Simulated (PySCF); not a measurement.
**[Sm(CH3)3]− at several levels of theory**

Computed with PySCF 2.14.0 (density fitting, no spin-orbit coupling) at the geometry relaxed with PBE0:

```xyz
13
[Sm(CH3)3]− (singlet in the valence; each metal's 4f electrons, 6 of them, lie in its core potential, out of spins and levels)
Sm    0.0000    0.0000   -0.0052
C     2.7235   -0.0044    0.0004
H     3.1857    0.7019   -0.7263
H     3.1620    0.2891    0.9820
H     3.1861   -0.9910   -0.2280
C    -1.3579    2.3608    0.0004
H    -2.2007    2.4080   -0.7263
H    -1.8314    2.5939    0.9820
H    -0.7348    3.2547   -0.2280
C    -1.3656   -2.3564    0.0004
H    -0.9850   -3.1098   -0.7263
H    -1.3307   -2.8829    0.9820
H    -2.4513   -2.2637   -0.2280
```

| level | basis | state | HOMO (eV) | gap (eV) | charge on Sm1 (e) | population of f-type functions on Sm1 (polarisation alone where 4f lies in the core) | dipole about the centre of mass (D) | largest force component (eV/Å) |
| --- | --- | --- | --- | --- | --- | --- | --- | --- |
| PBE0 | Sm lcecp-0-SVP with ECP52, C def2-SVP, H def2-SVP | singlet | – | – | 0.69 | 0.01 | 0.02 | 0.01 |
| B3LYP | the same | singlet | – | – | 0.62 | 0.01 | 0.02 | 0.05 |
| PBE0 | Sm lcecp-0-TZVP with ECP52, C def2-TZVP, H def2-TZVP | singlet | – | – | 1.36 | 0.02 | 0.00 | 0.37 |

In the lcecp rows the 4f levels are missing from HOMO and gap, and the state counts the valence alone.

Charges are Mulliken's, which hang on the basis. The relaxation used the grid (50, 194), these runs (75, 302) or, all-electron (x2c bases, spin-free X2C Hamiltonian), (99, 590).

What does wB97X with Sm lcecp-0-SVP with ECP52, C def2-SVP, H def2-SVP give here?

state singlet, charge on Sm1 (e) 0.72, population of f-type functions on Sm1 (polarisation alone where 4f lies in the core) 0.01, dipole about the centre of mass (D) 0.02, largest force component (eV/Å) 0.04. Time: 10 s on 2 threads of Arm Neoverse V1 (shared host), from an already converged density.

A frequency check found unstable modes (3, the lowest at -38 cm⁻¹), so the relaxed geometry is a saddle point, or these are noise. An lcecp potential fixes the number of 4f electrons, so in runs with it no electron can move into or out of that shell.
